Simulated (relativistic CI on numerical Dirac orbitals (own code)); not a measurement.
**Inner-shell lines of Lr⁷⁷⁺**

Computed by Dirac-Coulomb-Breit CI, orbitals from a KLI potential per configuration, a model potential for QED, unscaled Slater integrals (own radial code, finite nucleus).

CI space (outside the closed core 1s2 2s2 3s2 3p6): 2p6.3d8, 2p5.3d9, 2p5.3d8.4s, 2p5.3d8.4d. Levels of other configurations are missing.

The table holds the strongest lines. The upper levels have an inner-shell vacancy. Auger decay, open to those above the ionisation limit, is not computed, and radiative decays to configurations outside the model are missing too. Absolute energies can be off by a few tenths of a per cent, so close lines can change order. LS names give the leading component, which can be well under half, for lower levels too. Brackets number the levels in order of energy.

```csv
E (eV),Upper,Lower,A (s⁻¹),gA (s⁻¹)
17813.2,2p5.3d9 1D°_2 [11],2p6.3d8 1D_2 [2],5.29e+15,2.64e+16
17813.7,2p5.3d9 3F°_4 [10],2p6.3d8 3F_4 [1],2.28e+15,2.05e+16
17829.6,2p5.3d9 3F°_3 [15],2p6.3d8 1G_4 [6],5.78e+15,4.04e+16
17841.1,2p5.3d9 3P°_1 [16],2p6.3d8 3P_2 [5],4.80e+15,1.44e+16
17841.2,2p5.3d9 3D°_2 [14],2p6.3d8 3F_3 [4],5.03e+15,2.52e+16
17844.8,2p5.3d9 3D°_3 [12],2p6.3d8 3F_4 [1],8.45e+15,5.91e+16
22604.2,2p5.3d8.4d 1H°_5 [271],2p6.3d8 1G_4 [6],1.31e+15,1.44e+16
22606.8,2p5.3d8.4d 1G°_4 [272],2p6.3d8 1G_4 [6],1.84e+15,1.65e+16
22611.9,2p5.3d8.4d 3G°_5 [142],2p6.3d8 3F_4 [1],1.30e+15,1.43e+16
22616.9,2p5.3d8.4d 3G°_3 [323],2p6.3d8 3F_2 [8],2.69e+15,1.88e+16
24294.6,2p5.3d9 3F°_3 [329],2p6.3d8 1G_4 [6],6.12e+15,4.28e+16
24298.4,2p5.3d9 3P°_2 [328],2p6.3d8 3P_2 [5],3.66e+15,1.83e+16
24304.1,2p5.3d9 3F°_2 [330],2p6.3d8 3F_2 [8],4.72e+15,2.36e+16
24313.9,2p5.3d9 3P°_2 [328],2p6.3d8 3F_3 [4],2.94e+15,1.47e+16
24315.5,2p5.3d9 3F°_3 [329],2p6.3d8 3F_3 [4],2.61e+15,1.83e+16
24327.1,2p5.3d9 3D°_1 [331],2p6.3d8 3F_2 [8],7.88e+15,2.36e+16
29260.1,2p5.3d8.4d 3G°_5 [370],2p6.3d8 3F_4 [1],1.75e+15,1.92e+16
29261.5,2p5.3d8.4d 3F°_4 [371],2p6.3d8 3F_4 [1],1.99e+15,1.79e+16
29261.5,2p5.3d8.4d 3D°_3 [378],2p6.3d8 1D_2 [2],2.10e+15,1.47e+16
29272.0,2p5.3d8.4d 3I°_5 [427],2p6.3d8 1G_4 [6],1.62e+15,1.78e+16
```

Run time: the calculation behind this took 2.4 s on one thread (processor not recorded).
